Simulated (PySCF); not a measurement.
All of these have the formula C2H9NSi2. Method: TDDFT wB97X-D/def2-SVPD, vertical, gas phase, core orbitals frozen in the response in PySCF 2.14.0, density-fitted response routines. Geometries: GFN2-xTB; one conformer of each isolated species. Triplets are in the Tamm–Dancoff approximation.

A. `C=C[SiH2]N[SiH3]`
B. `C=CN([SiH3])[SiH3]`
C. `N[SiH2]/C=C/[SiH3]`

Lowest singlet levels (six at most, fewer where fewer were computed) with oscillator strengths:

1. 5.88 eV (f 0.001); 6.32 eV (f 0.034); 6.70 eV (f 0.088); 6.84 eV (f 0.463); 7.48 eV (f 0.025); 7.72 eV (f 0.008); T1 4.25 eV
2. 5.78 eV (f 0.003); 6.14 eV (f 0.275); 6.42 eV (f 0.017); 6.76 eV (f 0.031); 7.03 eV (f 0.001); 7.22 eV (f 0.003); T1 4.24 eV
3. 6.28 eV (f 0.006); 6.55 eV (f 0.011); 6.87 eV (f 0.011); 7.15 eV (f 0.004); 7.25 eV (f 0.309); 7.70 eV (f 0.086); T1 4.46 eV

Question: Which spectrum belongs to which structure?

Answer: 1 = C, 2 = B, 3 = A.
- A: S1 at 6.28 eV, HOMO→LUMO (51%), HOMO→LUMO+1 (43%); Löwdin shares by element: HOMO nitrogen 53%, silicon 21%, hydrogen 7% or more (atoms not listed hold the other 19%); LUMO carbon 61%, silicon 13% or more, hydrogen 5% or more (atoms not listed hold the other 21%); HOMO -9.25 and LUMO 1.30 eV.
- B: S1 at 5.78 eV, HOMO→LUMO (95%); Löwdin shares by element: HOMO carbon 49%, nitrogen 31% (atoms not listed hold the other 20%); LUMO silicon 47%, hydrogen 14% or more (atoms not listed hold the other 40%); HOMO -8.19 and LUMO 1.80 eV.
- C: S1 at 5.88 eV, HOMO-2→LUMO (78%), HOMO→LUMO (16%); Löwdin shares by element: HOMO nitrogen 54%, hydrogen 16% or more, silicon 15% or more (atoms not listed hold the other 16%); LUMO carbon 62%, silicon 20% (atoms not listed hold the other 18%); HOMO -9.40 and LUMO 1.00 eV.
B and C have S1 within 0.11 eV of each other; their strongest listed levels stand at 6.14 eV (f 0.275) and 6.84 eV (f 0.463).

Timing: 3 timed runs behind this (TDDFT wB97X-D/def2-SVPD; inputs of 14 atoms) took 22 to 46 s of wall time each, on one thread of Arm Neoverse V2 (where recorded). Some hosts were shared with other jobs, which can slow a run.
